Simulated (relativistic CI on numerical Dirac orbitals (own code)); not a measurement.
Energy levels of Md4+

Method of calculation: Dirac-Coulomb-Breit CI, KLI orbitals optimised for each configuration, model QED (radiative potential, 1s self-energy scaled to tabulated hydrogen-like ionisation energies), valence Slater integrals scaled by 0.8 (own radial code, finite nucleus).

Configurations in the expansion (outside the closed core [Rn]): 5f11.

The lowest level is 5f11 4I°_15/2, with 88 % of that term; Hund's rules for 5f11 give 4I° with J = 15/2, in agreement.

```tsv
No.	Configuration	Term	J	E (cm⁻¹)	%	Landé g	Lifetime (s)
1	5f11	4I°	15/2	0.0	88	1.183	
2	5f11	2G°	9/2	9357.4	42	1.144	
3	5f11	2H°	11/2	11637.9	54	1.108	5.03e+01
4	5f11	4I°	13/2	14765.0	96	1.101	9.10e-03
5	5f11	2P°	3/2	14835.7	36	1.258	
6	5f11	2H°	9/2	22640.0	33	0.994	1.64e-02
7	5f11	2D°	5/2	23028.2	50	1.125	6.20e-01
8	5f11	4G°	11/2	25070.5	48	1.121	1.68e-02
9	5f11	4F°	7/2	25626.2	82	1.199	1.50e-02
10	5f11	4S°	3/2	27408.7	47	1.257	1.89e-02
11	5f11	2G°	7/2	28357.3	36	1.028	3.94e-02
12	5f11	2K°	15/2	29237.8	74	1.062	1.10e-02
13	5f11	4G°	9/2	30896.4	63	1.166	1.13e-02
14	5f11	2D°	5/2	34803.6	41	1.174	2.18e-02
15	5f11	2H°	11/2	35635.1	52	1.069	5.27e-03
16	5f11	2P°	1/2	35773.7	85	0.561	1.48e-02
17	5f11	2K°	13/2	36740.9	55	0.997	3.98e-02
18	5f11	4F°	3/2	38678.8	29	0.989	1.04e-02
19	5f11	4I°	9/2	39137.4	42	0.977	6.32e-03
20	5f11	4G°	5/2	39538.2	49	0.828	1.72e-02
21	5f11	4D°	7/2	40111.7	75	1.326	2.13e-02
22	5f11	2I°	11/2	40211.9	55	1.013	1.37e-02
23	5f11	2L°	17/2	41143.2	100	1.058	1.48e-01
24	5f11	2G°	7/2	46219.3	45	0.968	9.00e-03
25	5f11	2D°	5/2	47049.8	48	1.039	5.67e-03
26	5f11	2H°	9/2	48462.5	79	0.951	2.37e-02
27	5f11	4D°	3/2	48997.4	34	1.091	6.05e-03
28	5f11	2I°	13/2	50385.4	55	1.016	8.63e-03
29	5f11	2D°	3/2	55251.6	43	1.023	6.46e-03
30	5f11	2L°	15/2	55767.5	85	0.959	8.33e-03
```

Energies count from the lowest computed level; ° marks odd parity; lifetimes are radiative, by E1, M1, E2, M2 decay to levels of this space only; some are left blank where a channel outside the calculation adds to the decay or the decay crosses a small, uncertain gap.

The mean weight of the leading LS term, summed over parents, in these 30 levels is 57 %, and that of the leading jj configuration (from the same eigenvectors) 85 %, so jj coupling describes them better and the LS labels are nominal.

One configuration and one scale for all Slater integrals: terms of lower spin can come out thousands of cm⁻¹ low, and their order can be wrong.

LS names give the leading component of a level, which can be under half, so a name can repeat, a term be missing and a line seem to break the LS rules.

The run behind this took 0.17 s of wall time on one thread (processor not recorded).
